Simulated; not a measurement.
(Cl2Ga-mu-NMe2)2 (C₄H₁₂Cl₄Ga₂N₂), relaxed as a singlet with RKS r2SCAN-D4/def2-SVP, starting from the GFN2-xTB geometry. Force threshold 0.03 eV/Å.

Start:

```xyz
24

Ga   -0.6898    1.0344   -0.7835
Cl   -2.7743    1.0108   -0.9310
Cl    0.4208    2.5198   -1.7475
N    -0.0931    0.8392    1.1882
C     0.9124    1.8213    1.6058
C    -1.2012    0.8310    2.1484
Ga    0.6825   -1.0382    0.7855
Cl    2.7672   -1.0225    0.9378
Cl   -0.4359   -2.5195    1.7465
N     0.0921   -0.8398   -1.1876
C    -0.9092   -1.8231   -1.6126
C     1.2041   -0.8260   -2.1432
H     1.3037    1.5687    2.5991
H     1.7413    1.8245    0.8925
H     0.4738    2.8264    1.6399
H    -0.8404    0.5512    3.1462
H    -1.6673    1.8228    2.2024
H    -1.9558    0.1051    1.8322
H    -1.3050   -1.5625   -2.6021
H    -0.4652   -2.8253   -1.6582
H    -1.7362   -1.8384   -0.8971
H     1.9507   -0.0916   -1.8279
H     1.6801   -1.8133   -2.1903
H     0.8447   -0.5548   -3.1436
```

```json
{"step": "1", "energy (eV)": "-162137.8543", "largest force component (eV/Å)": "2.140", "SCF passes": "19"}
{"step": "2", "energy (eV)": "-162138.1175", "largest force component (eV/Å)": "0.608", "SCF passes": "19"}
{"step": "3", "energy (eV)": "-162138.1369", "largest force component (eV/Å)": "0.118", "SCF passes": "21"}
{"step": "4", "energy (eV)": "-162138.1388", "largest force component (eV/Å)": "0.056", "SCF passes": "20"}
{"step": "5", "energy (eV)": "-162138.1390", "largest force component (eV/Å)": "0.010", "SCF passes": "14"}
```

Force components are those of the run's own axes.

End:

```
atom    x (Å)    y (Å)    z (Å)
 Ga1  -0.6667   1.0003  -0.7576
 Cl2  -2.8212   1.0086  -0.9314
 Cl3   0.4469   2.5535  -1.7672
  N4  -0.0900   0.8123   1.1515
  C5   0.9288   1.8005   1.5659
  C6  -1.2117   0.7988   2.1148
 Ga7   0.6599  -1.0035   0.7594
 Cl8   2.8138  -1.0214   0.9394
 Cl9  -0.4635  -2.5520   1.7654
 N10   0.0889  -0.8129  -1.1513
 C11  -0.9253  -1.8030  -1.5722
 C12   1.2144  -0.7934  -2.1100
 H13   1.3243   1.5455   2.5632
 H14   1.7647   1.8142   0.8539
 H15   0.4873   2.8103   1.6050
 H16  -0.8482   0.5275   3.1200
 H17  -1.6847   1.7938   2.1636
 H18  -1.9720   0.0671   1.8110
 H19  -1.3184  -1.5458  -2.5700
 H20  -0.4802  -2.8111  -1.6136
 H21  -1.7633  -1.8219  -0.8629
 H22   1.9707  -0.0594  -1.8021
 H23   1.6915  -1.7865  -2.1585
 H24   0.8539  -0.5216  -3.1162
```

By distances, no bond broke or formed. The bond that changes most is Ga1–Cl2, from 2.09 to 2.16 Å (atoms count from 1).

No frequencies were taken in this run, so the end may be a saddle point.

Run time 29 s (2 threads of AMD EPYC 7R13 on a shared host and a share (18 GiB) of an NVIDIA H100 80GB HBM3), peak host memory 0.96 GiB.
